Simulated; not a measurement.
PBE against PBE0 for C2H8F2Si2 (SMILES C[Si@@H](F)[Si@@H](C)F), multiplicity 1. Each level is taken at its own relaxed geometries (where no basis is named, def2-TZVP; DFT functionals carry a dispersion term only where D3 is named).

The structure compared is the lowest at PBE0 among those that both levels reach and that pass the checks made (modes over 15 cm⁻¹, clear bonding, no singlet with degenerate open orbitals and, where defined, T1 under 0.022 for singlets or 0.03 for open shells and <S²> within 0.1 of the pure value). Its geometry at PBE0:

```xyz
14

C      2.5467    -0.1768    -0.1278
Si     0.9284     0.1633     0.7237
F      0.8411     1.7377     1.0646
Si    -0.9513    -0.4253    -0.5713
C     -2.5310     0.3556     0.0238
F     -0.6861     0.0342    -2.0948
H      2.6019     0.3375    -1.0895
H      3.3854     0.1504     0.4914
H      2.6565    -1.2496    -0.3100
H      0.8723    -0.5549     2.0296
H     -1.0880    -1.9102    -0.5962
H     -2.7653     0.0058     1.0333
H     -2.4460     1.4439     0.0538
H     -3.3645     0.0887    -0.6304
```
Charge 0, spin multiplicity 1.

| quantity | PBE | PBE0 | PBE − PBE0 |
|---|---|---|---|
| C[Si@@H](F)[Si@@H](C)F (C2) above C[Si@@H](F)[Si@@H](C)F (C2) [another conformation, C–Si–Si–C torsions 63° against 163°] (kcal/mol) | 0.2 | 0.2 | 0.0 |
| mean C–H bond (Å) | 1.100 | 1.093 | +0.007 |
| mean C–Si bond (Å) | 1.872 | 1.860 | +0.012 |
| mean F–Si bond (Å) | 1.633 | 1.613 | +0.020 |
| mean Si–H bond (Å) | 1.502 | 1.491 | +0.010 |
| mean Si–Si bond (Å) | 2.368 | 2.357 | +0.010 |
| highest mode (cm⁻¹) | 3064 | 3144 | -80 |
| harmonic zero-point energy (kcal/mol) | 59.24 | 61.07 | -1.83 |

Energy differences are electronic, without zero-point terms. The ab initio and DFT runs are restricted. Only some starts were tried; other isomers or loose complexes may lie lower. Modes are matched by rank, not by symmetry. 

PBE0 is itself an approximate functional, so these are differences between two approximations. Differences are taken before rounding.
Bonds are judged by distance (1.2 times the sum of covalent radii, 1.32 for bridging hydrogen, 1.5 where pieces are held stiffly; atoms across a flat four-ring of two O, N, S or halogen bridges, and doubly bridged s-block atoms, are not joined).
